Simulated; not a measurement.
Species: No3+. Configuration: [Rn] 5f13. All-electron calculation, Dirac Kohn-Sham, PBE, spin-unpolarised, spherical densities, point nucleus; open shells fill j = l - 1/2 first. Program: a radial shooting solver on a logarithmic mesh with Libxc functionals.

Spin-orbit splittings of the eigenvalues, e(l+1/2) - e(l-1/2), with zeta = 2 splitting/(2l+1) and mean radii in bohr:

shell  occ.  splitting (eV)  zeta (eV)  <r> j=l-1/2  <r> j=l+1/2
2p        6            6500       4333      0.03802      0.04974
3p        6            1538       1025       0.1168       0.1377
3d       10           289.9      116.0       0.1180       0.1240
4p        6           421.3      280.8       0.2665       0.3060
4d       10           73.68      29.47       0.2991       0.3103
4f       14           20.71      5.917       0.2921       0.2974
5p        6           111.0      73.98       0.5609       0.6435
5d       10           16.27      6.506       0.6998       0.7276
5f       13           2.461     0.7032       0.9942        1.026
6p        6           17.70      11.80        1.320        1.579

Cost: the run behind this took 0.2 s on one thread (processor not recorded).
